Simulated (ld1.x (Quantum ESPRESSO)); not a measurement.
**Building the PAW potential for curium (Wu–Cohen, scalar-relativistic).**

Input for ld1.x (Quantum ESPRESSO) 7.5:

```
&input
   title='Cm', zed=96., rel=1, dft='WC', iswitch=3,
   config='[Rn] 5f8 6d0 7s2 7p0',
   nld=4, rlderiv=4.95, eminld=-2.0, emaxld=5.0, deld=0.02
 /
 &inputp
   pseudotype=3, lpaw=.true., tm=.true., lloc=-1, rcloc=1.35,
   nlcc=.true., new_core_ps=.true., rcore=1.40,
   which_augfun='BESSEL', rmatch_augfun=1.15,
   file_pseudopw='Cm.UPF', file_wfcaegen='ae.wfc', file_wfcncgen='nc.wfc', file_beta='beta', file_chi='chi', file_wfcusgen='us.wfc'
 /
8
7S  1  0   2.00   0.00  2.50  2.95  0.0
7S  1  0   0.00   3.85  2.50  2.95  0.0
7P  2  1   0.00   0.00  4.15  4.55  0.0
7P  2  1   0.00   1.55  4.15  4.55  0.0
6D  3  2   0.00   0.00  2.30  2.50  0.0
6D  3  2   0.00   5.25  2.30  2.50  0.0
5F  4  3   8.00   0.00  1.10  1.50  0.0
5F  4  3   0.00   1.10  1.10  1.50  0.0
 &test
   configts(1)='5f8 6d0 7s2 7p0'
 /
```

Command:

```bash
ld1.x < Cm.in > Cm.out
```

Resulting log (shortened: banner, matrices, multipoles, cross overlaps and the repeated all-electron block are left out):

```
[... start of the log left out ...]
       Zero norm: self consistency problem; state:  3 (l=  0, j=0.0)
       Zero norm: self consistency problem; state:  1 (l=  3, j=0.0)
       Zero norm: self consistency problem; state:  3 (l=  0, j=0.0)
       Zero norm: self consistency problem; state:  1 (l=  3, j=0.0)
       Zero norm: self consistency problem; state:  3 (l=  0, j=0.0)
       Zero norm: self consistency problem; state:  1 (l=  3, j=0.0)
       Zero norm: self consistency problem; state:  3 (l=  0, j=0.0)
       Zero norm: self consistency problem; state:  1 (l=  3, j=0.0)
       Zero norm: self consistency problem; state:  3 (l=  0, j=0.0)
       Zero norm: self consistency problem; state:  1 (l=  3, j=0.0)
       Zero norm: self consistency problem; state:  3 (l=  0, j=0.0)
       Zero norm: self consistency problem; state:  1 (l=  3, j=0.0)
       Zero norm: self consistency problem; state:  3 (l=  0, j=0.0)
       Zero norm: self consistency problem; state:  1 (l=  3, j=0.0)
       Zero norm: self consistency problem; state:  3 (l=  0, j=0.0)
       Zero norm: self consistency problem; state:  1 (l=  3, j=0.0)
       Zero norm: self consistency problem; state:  3 (l=  0, j=0.0)
       Zero norm: self consistency problem; state:  1 (l=  3, j=0.0)
       Zero norm: self consistency problem; state:  3 (l=  0, j=0.0)
       Zero norm: self consistency problem; state:  1 (l=  3, j=0.0)
       Zero norm: self consistency problem; state:  3 (l=  0, j=0.0)
       Zero norm: self consistency problem; state:  1 (l=  3, j=0.0)
       Zero norm: self consistency problem; state:  3 (l=  0, j=0.0)
       Zero norm: self consistency problem; state:  1 (l=  3, j=0.0)
       Zero norm: self consistency problem; state:  3 (l=  0, j=0.0)
       Zero norm: self consistency problem; state:  1 (l=  3, j=0.0)
       Zero norm: self consistency problem; state:  3 (l=  0, j=0.0)
       Zero norm: self consistency problem; state:  1 (l=  3, j=0.0)
       Zero norm: self consistency problem; state:  3 (l=  0, j=0.0)

 %%%%%%%%%%%%%%%%%%%%%%%%%%%%%%%%%%%%%%%%%%%%%%%%%%%%%%%%%%%%%%%%%%%%%%%%%%%%%%
     Error in routine run_pseudo (1):
     Errors in PS-KS equation
 %%%%%%%%%%%%%%%%%%%%%%%%%%%%%%%%%%%%%%%%%%%%%%%%%%%%%%%%%%%%%%%%%%%%%%%%%%%%%%

     stopping ...
```

The run stopped because the pseudo-atom solver did not find the valence states with the expected number of nodes, which is the usual sign of a ghost state.

The run took about 1.2 s on one core of a shared server CPU.
